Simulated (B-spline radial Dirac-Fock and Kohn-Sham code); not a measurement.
Th⁺ 3d3/2: cross section and angular parameters

System: thorium as Th⁺, [Rn] 6d1 7s2; threshold 3510.3 eV (orbital energy of the model). These are calculated numbers from an atomic code on a B-spline grid; the model is Dirac-Hartree-Slater photoionisation with a Latter tail; cross sections with all multipoles, angular parameters from the dipole term and its interference with E2.

| hν (eV) | σ (kb) | β | γ | δ |
| --- | --- | --- | --- | --- |
| 4000 | 141 | 0.601 | -0.281 | -0.037 |
| 4180 | ? | ? | ? | ? |
| 4780 | 87.3 | 0.956 | -0.272 | 0.024 |
| 4950 | 79.3 | 1.002 | -0.241 | 0.034 |
| 5060 | 74.5 | 1.029 | -0.219 | 0.040 |
| 5210 | 68.7 | 1.061 | -0.186 | 0.048 |
| 7260 | 26.0 | 1.271 | 0.336 | 0.107 |
| 7540 | 23.2 | 1.282 | 0.405 | 0.112 |
| 11800 | 5.68 | 1.315 | 1.285 | 0.168 |
| 15000 | 2.57 | 1.276 | 1.763 | 0.204 |

**Question.** Give the values at 4180 eV.

**Answer.** σ = 126 kb, β = 0.713, γ = -0.310, δ = -0.022.
